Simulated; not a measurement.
The fermium ion Fm3+, 97 electrons, occupied as [Rn] 5f11.

Calculated with a radial shooting solver on a logarithmic mesh with Libxc functionals: scalar-relativistic Kohn-Sham, r2SCAN, spin-unpolarised, spherical densities, finite nucleus; meta-GGA in the generalised Kohn-Sham scheme; Fermi nuclear charge, rms radius 5.89 fm (estimated from 0.836 A^(1/3) + 0.57 fm).

Energy parts (Ry):
| part | energy |
|---|---|
| total | -69390.3929 |
| kinetic | 84789.6481 |
| electron-nucleus | -178391.2476 |
| Hartree | 25310.3401 |
| exchange-correlation | -1099.1335 |

Orbitals (lengths in bohr, moments of r in powers of bohr; <r^-3> diverges for s and p1/2):
| orbital | occ. | eigenvalue (Ry) | <r> | <r^-3> | <r^2> |
|---|---|---|---|---|---|
| 1s | 2 | -10491.33 | 0.01200 | - | 0.0002050 |
| 2s | 2 | -2032.020 | 0.05031 | - | 0.003025 |
| 2p | 6 | -1633.614 | 0.04811 | 68370 | 0.002845 |
| 3s | 2 | -529.2373 | 0.1301 | - | 0.01941 |
| 3p | 6 | -420.4187 | 0.1363 | 17180 | 0.02160 |
| 3d | 10 | -337.6674 | 0.1247 | 1749 | 0.01816 |
| 4s | 2 | -143.4070 | 0.2793 | - | 0.08797 |
| 4p | 6 | -107.8931 | 0.3043 | 4723 | 0.1051 |
| 4d | 10 | -76.19918 | 0.3147 | 446.1 | 0.1138 |
| 4f | 14 | -44.19846 | 0.3047 | 102.7 | 0.1078 |
| 5s | 2 | -34.71037 | 0.5686 | - | 0.3612 |
| 5p | 6 | -23.38669 | 0.6439 | 1203 | 0.4651 |
| 5d | 10 | -12.50283 | 0.7424 | 96.30 | 0.6258 |
| 6s | 2 | -6.65805 | 1.244 | - | 1.727 |
| 6p | 6 | -3.96023 | 1.544 | 191.2 | 2.675 |
| 5f | 11 | -2.56174 | 1.058 | 12.11 | 1.351 |

The highest occupied level is 5f at -34.854 eV. Summed over all electrons, <r^2> = 47.96 bohr^2, which gives a Langevin (diamagnetic) susceptibility term of -38 x 10^-6 cm^3/mol. The density falls to 0.001 e/bohr^3 at r = 3.28 bohr.

Time and hardware: the run behind this took 0.21 s of wall time on one thread (processor not recorded).
